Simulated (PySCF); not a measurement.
The metal is changed in M(amd)2. Isolated molecules, 0 K electronic values unless said otherwise. One relaxed conformer stands for each flexible species; it need not be the lowest. Multiplicities are imposed; where one is given, others were not computed.

The highest occupied spin orbital from two functionals at the same geometries (PBE-D3(BJ)/def2-SVP), both in PySCF: PBE-D3(BJ)/def2-TZVP and TPSSh-D3(BJ)/def2-TZVP. 

```
species                                                                                                     PBE-D3(BJ)/def2-TZVP (eV)  TPSSh-D3(BJ)/def2-TZVP (eV)
----------------------------------------------------------------------------------------------------------  -------------------------  ---------------------------
M = Mn, multiplicity 4 ([Mn(formamidinato)2] (excited quartet))                                                                 -2.62                        -3.32
M = Mn, multiplicity 6 ([Mn(formamidinato)2] (lower sextet))                                                                    -4.69                        -5.26
M = Fe, multiplicity 5 ([Fe(formamidinato)2] (quintet; the order of the spin states depends on the level))                      -3.39                        -4.40
M = Co, multiplicity 2 ([Co(formamidinato)2] (doublet; the order of the spin states depends on the level))                      -3.50                        -4.36
M = Co, multiplicity 4 ([Co(formamidinato)2] (quartet; the order of the spin states depends on the level))                      -4.12                        -5.44
M = Ni, multiplicity 3                                                                                                          -4.18                        -5.32
```

Over these rows, drawn at random from the members with no instability flagged (it was tested for open shells, ions and some series alone), PBE minus TPSSh-D3(BJ): mean +0.93 eV, from +0.57 eV to +1.33 eV.
